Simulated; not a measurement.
All-electron atom: Bk3+ in [Rn] 5f7 6d1 (not the ground configuration). Calculated with a radial shooting solver on a logarithmic mesh with Libxc functionals: scalar-relativistic Kohn-Sham, PBE, spin-polarised, spherical densities, point nucleus; open shells are filled with parallel spins first (spin-orbit coupling, left out, can overturn this in heavy ions).

Unscreened Slater integrals over Kohn-Sham orbitals (eV). They are taken over the spin-up orbitals.

\begin{tabular}{lr}
integral & value \\ \hline
F0(6d,6d) & 10.809 \\
F2(6d,6d) & 5.8305 \\
F4(6d,6d) & 3.9224 \\
F0(6d,5f) & 13.215 \\
F2(6d,5f) & 4.4301 \\
F4(6d,5f) & 2.3577 \\
G1(6d,5f) & 2.2785 \\
G3(6d,5f) & 1.8012 \\
G5(6d,5f) & 1.3852 \\
F0(6d,6p) & 12.401 \\
F2(6d,6p) & 6.0454 \\
G1(6d,6p) & 6.6479 \\
G3(6d,6p) & 4.1984 \\
F0(6d,6s) & 12.968 \\
G2(6d,6s) & 3.2729 \\
F0(5f,5f) & 22.139 \\
F2(5f,5f) & 11.086 \\
F4(5f,5f) & 7.2628 \\
F6(5f,5f) & 5.3403 \\
F0(5f,6p) & 17.477 \\
F2(5f,6p) & 7.7307 \\
G2(5f,6p) & 4.9088 \\
G4(5f,6p) & 3.6714 \\
F0(5f,6s) & 20.064 \\
G3(5f,6s) & 6.2391 \\
F0(6p,6p) & 15.424 \\
F2(6p,6p) & 8.4658 \\
F0(6p,6s) & 16.813 \\
G1(6p,6s) & 10.406 \\
F0(6s,6s) & 18.879 \\
\end{tabular}

Derived for the open shells (J is the average intra-shell exchange parameter used in DFT+U). 5f: F4/F2 = 0.655, F6/F2 = 0.482, J = (286 F2 + 195 F4 + 250 F6)/6435 = 0.9203 eV. 6d: Racah B = F2/49 - 5 F4/441 = 0.07452 eV, C = 35 F4/441 = 0.3113 eV, C/B = 4.18, F4/F2 = 0.673, J = (F2 + F4)/14 = 0.6966 eV.

Run time: the run behind this took 0.41 s (wall time) on one thread (processor not recorded).
